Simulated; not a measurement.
Ideal-gas functions of H₅NSiTe, SMILES `N[SiH2][TeH]` at 800 K and 1 bar, from a frequency run at PBE0-D4/def2-TZVP.

Molar mass 174.73 g/mol, point group C1 (symmetry number 1), electronic degeneracy 1, moments of inertia 30.465, 296.175, 313.298 u Å². Harmonic wavenumbers (cm⁻¹, unscaled): 123, 186, 216, 321, 411, 464, 570, 733, 851, 859, 907, 925, 1585, 2149, 2230, 2247, 3592, 3685.

Use S(trans) = R[1.5 ln M + 2.5 ln T − 1.1517]; rotational temperatures θ = 24.2544 K / I; S(rot) = R[ln(√π/σ · √(T³/θAθBθC)) + 1.5]; for each mode x = 1.438777 ν̃/T, S = R[x/(eˣ − 1) − ln(1 − e⁻ˣ)] and H = RT x/(eˣ − 1); 1 cm⁻¹ = 0.0119627 kJ/mol; R = 8.31446 J/(mol·K).

Problem. By hand: the entropy, in J/(mol·K).

Solution. Translation 193.8. Rotation: θ = 0.7961, 0.0819, 0.0774 K, giving 122.6. Vibration, mode by mode: 20.87, 17.46, 16.23, 13.00, 11.01, 10.06, 8.46, 6.59, 5.54, 5.48, 5.11, 4.98, 1.95, 0.86, 0.77, 0.75, 0.10, 0.08, in all 129.3. Electronic 0.0. Sum 445.7 J/(mol·K).

Problem. By hand: H − E and G − E in kJ/mol, counted from the electronic energy.

Solution. Zero-point energy ½ × 22054 × 0.0119627 = 131.9; thermal vibration 51.3; translation, rotation and pV give 4 RT = 26.6. H − E = 209.8 kJ/mol, and G − E = 209.8 − 800 × 445.7/1000 = -146.8 kJ/mol.

Vibration gives 29 % of the entropy, 20.9 J/(mol·K) of it from the mode under 150 cm⁻¹: soft modes count most, and the harmonic formula is weakest for them. The sum counts one conformer and one mirror image; others add a mixing term.

Wall times of runs on this molecule (8 atoms): PBE0-D4/def2-TZVP relaxation, 77 s; PBE0-D4/def2-TZVP vibrational analysis, 91 s. They ran on 2 threads of Arm Neoverse V2. The hosts were shared with other jobs. The program was a development build.
